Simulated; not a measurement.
Reaction (cleavage of the Al–Si bond): `[CH3][AlH][SiH2]S` + `NBO` → `[CH3][AlH][O]BN` + `[SiH3]S`

Gas-phase electronic energies from the program, PBE0-D4/def2-TZVP geometries. CCSD(T)/CBS is the MP2 limit (def2-TZVPP, def2-QZVPP) plus CCSD(T) − MP2 in def2-TZVPP, frozen cores. This one scheme is used for every species. Functionals use def2-TZVPP. B3LYP here is the variant with VWN-RPA as its local correlation; programs differ in this. Each species was taken in one conformer, which may not be the lowest.

CCSD(T)/CBS gives -1.46 eV.

Task: Another level gave -1.45 eV. Which?
A. MP2/def2-TZVPP
B. B3LYP-D4/def2-TZVPP
C. PBE/def2-TZVPP
D. r2SCAN/def2-TZVPP

Result: D. r2SCAN -1.45, MP2/def2-TZVPP -1.55, B3LYP-D4 -1.49, PBE -1.24 eV.

Largest T1 diagnostic among the species: 0.012.

From PBE to PBE0 (25 % exact exchange), in def2-TZVPP and without D4, ΔE moves by −0.05 eV. In def2-TZVPP, CCSD(T) changes the Hartree–Fock value by +0.21 eV (the triples alone add +0.03 eV) and MP2 changes it by +0.12 eV.

CCSD(T)/CBS has its own doubt, a few kJ/mol and more with outer-core shells, so smaller differences from it don't rank the levels.

Wall-clock times of runs on species here (6 to 12 atoms): PBE0-D4/def2-TZVPP single point (4 runs), 1.8 to 3.2 s each; CCSD(T)/def2-TZVPP single point (4 runs), 8 s to 2.9 min each. They ran on 2 to 4 threads of Arm Neoverse V1 (where recorded). Some hosts were shared with other jobs. The program was a development build.
